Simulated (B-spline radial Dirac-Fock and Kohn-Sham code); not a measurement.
Form factor and incoherent scattering function of As⁺

System: the As⁺ ion, configuration 1s2 2s2 2p6 3s2 3p6 3d10 4s2 4p2, inside a Watson sphere of charge -1 and radius 2.7 Å (a model of the Madelung potential; inside it an electron's potential energy is raised by 5.3 eV).

Model: Dirac-Fock densities. Program: a B-spline atomic structure program. f₀ is the Fourier transform of the spherical electron density, S the Waller-Hartree incoherent function, and s = sin θ/λ. The electron scattering factor follows from the Mott-Bethe formula f_e = 0.023934 Å⁻¹·(Z − f₀)/s².

| s (Å⁻¹) | f₀ | S | f_e (Å) |
| --- | --- | --- | --- |
| 0 | 32.000 | 0.000 | – |
| 0.05 | 31.459 | 0.682 | 14.752 |
| 0.1 | 30.041 | 2.280 | 7.083 |
| 0.15 | 28.183 | 4.055 | 5.124 |
| 0.2 | 26.258 | 5.651 | 4.034 |
| 0.25 | 24.444 | 7.047 | 3.277 |
| 0.3 | 22.771 | 8.314 | 2.720 |
| 0.35 | 21.213 | 9.510 | 2.303 |
| 0.4 | 19.738 | 10.659 | 1.984 |
| 0.45 | 18.330 | 11.762 | 1.734 |
| 0.5 | 16.987 | 12.812 | 1.533 |
| 0.6 | 14.530 | 14.744 | 1.228 |
| 0.7 | 12.438 | 16.464 | 1.004 |
| 0.8 | 10.738 | 17.996 | 0.833 |
| 0.9 | 9.409 | 19.355 | 0.697 |
| 1 | 8.396 | 20.548 | 0.589 |
| 1.1 | 7.631 | 21.585 | 0.502 |
| 1.2 | 7.050 | 22.481 | 0.431 |
| 1.4 | 6.231 | 23.933 | 0.327 |
| 1.6 | 5.636 | 25.061 | 0.256 |
| 1.8 | 5.117 | 25.978 | 0.206 |
| 2 | 4.620 | 26.747 | 0.170 |
| 2.5 | 3.474 | 28.202 | 0.113 |
| 3 | 2.583 | 29.158 | 0.081 |
| 3.5 | 1.988 | 29.782 | 0.061 |
| 4 | 1.620 | 30.207 | 0.047 |
| 5 | 1.251 | 30.765 | 0.030 |
| 6 | 1.061 | 31.141 | 0.021 |

f₀ starts at the number of electrons, 32, and has fallen to half at s ≈ 0.54 Å⁻¹. The sum of ⟨r²⟩ over the electrons is 30.42 bohr². For an ion f_e diverges as s goes to zero, because of the net charge.

Values without a named source are computed, but for edge energies of neutral atoms, which are taken from tables.
